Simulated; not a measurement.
Intended: C4H12Si, triplet, at the geometry of the source list (a higher spin typed on purpose: for a closed-shell molecule this is an excited state), CCSD/STO-3G.

The input:
Input:
```yaml
crystal:
  periodic: [false, false, false]
  atoms:
    - {symbol: C, position: [-0.40850000, -1.21310000, -1.41620000]}
    - {symbol: Si, position_ang: [-0.00000000, -0.00000000, 0.00000000]}
    - {symbol: C, position_ang: [0.00820000, 1.78590000, -0.67430000]}
    - {symbol: C, position_ang: [-1.31830000, -0.15620000, 1.37180000]}
    - {symbol: C, position_ang: [1.71870000, -0.41660000, 0.71880000]}
    - {symbol: H, position_ang: [-1.38230000, -1.00360000, -1.84870000]}
    - {symbol: H, position_ang: [-0.42140000, -2.24090000, -1.06610000]}
    - {symbol: H, position_ang: [0.32380000, -1.14990000, -2.21550000]}
    - {symbol: H, position_ang: [0.23780000, 2.50350000, 0.10760000]}
    - {symbol: H, position_ang: [-0.95720000, 2.05610000, -1.09180000]}
    - {symbol: H, position_ang: [0.74890000, 1.90980000, -1.45860000]}
    - {symbol: H, position_ang: [-2.31050000, 0.07470000, 0.99580000]}
    - {symbol: H, position_ang: [-1.34960000, -1.16260000, 1.77840000]}
    - {symbol: H, position_ang: [-1.11550000, 0.52210000, 2.19510000]}
    - {symbol: H, position_ang: [1.74890000, -1.42830000, 1.11220000]}
    - {symbol: H, position_ang: [2.49410000, -0.33730000, -0.03730000]}
    - {symbol: H, position_ang: [1.98300000, 0.25640000, 1.52890000]}
basis:
  gaussian:
    orbitals: STO-3G
magnetization: {spin_polarized: true, initial_magnetization: 2}
correlation: {method: ccsd}
```

It wrote (shortened):

```
Error: invalid value for `crystal.atoms`: an atom of a molecule in open space has symbol and position_ang alone
```

Why isn't this the intended calculation, and what should change?

position was typed without its unit. The program stops before any SCF cycle: `Error: invalid value for 'crystal.atoms': an atom of a molecule in open space has symbol and position_ang alone`. Mend: position_ang.
```diff
   atoms:
-    - {symbol: C, position: [-0.40850000, -1.21310000, -1.41620000]}
+    - {symbol: C, position_ang: [-0.40850000, -1.21310000, -1.41620000]}
```
The mended run converges to -442.17380 Eh.
